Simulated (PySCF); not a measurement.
From one molecule to another.

First species: C5H15OPSi2.
InChI=1S/C5H15OPSi2/c1-3-5-4-9(2,7)6-8-5/h5H,3-4,7-8H2,1-2H3/t5-,9-/m1/s1

Second species: C₅H₁₃PSi.
InChI=1S/C5H13PSi/c1-4-6(7)5(2)3/h2,4H2,1,3,7H3

Levels: PBE0/pcSseg-1 for HOMO energy, LUMO energy and HOMO–LUMO gap. Geometries: GFN2-xTB. Each species is one conformer at its optimised geometry, gas phase, non-relativistic unless stated; the electronic structure was computed with PySCF and density fitting.

The conformers computed, where there is a choice (atom-mapped SMILES and torsion angles):
- `[CH2:1]=[C:2]([CH3:3])[P:4]([SiH3:5])[CH2:6][CH3:7]`: C1–C2–P4–Si5 -130°, C2–P4–C6–C7 -58°

The conformers of `CC[C@@H]1C[Si@@](C)(P)O[SiH2]1` aren't listed.

```
     property  column X  column Y
  HOMO energy  -7.24 eV  -6.30 eV
  LUMO energy   0.35 eV   0.03 eV
HOMO–LUMO gap   7.59 eV   6.33 eV
```

Question: Which column belongs to which species?

Answer: Column X is the first species and column Y the second. The first has 24 atoms and 96 electrons, the second 20 and 72.

Question: How does each property change from the first species to the second?

Answer: HOMO energy +0.94 eV; LUMO energy -0.32 eV; HOMO–LUMO gap -1.26 eV.

Of two timed runs behind this (PBE0/pcSseg-1 NMR shielding; inputs of 20 to 24 atoms), the shorter took 60 s of wall time and the longer 73 s, on one thread of Arm Neoverse V1 (where recorded). Some hosts were shared with other jobs, which can slow a run.
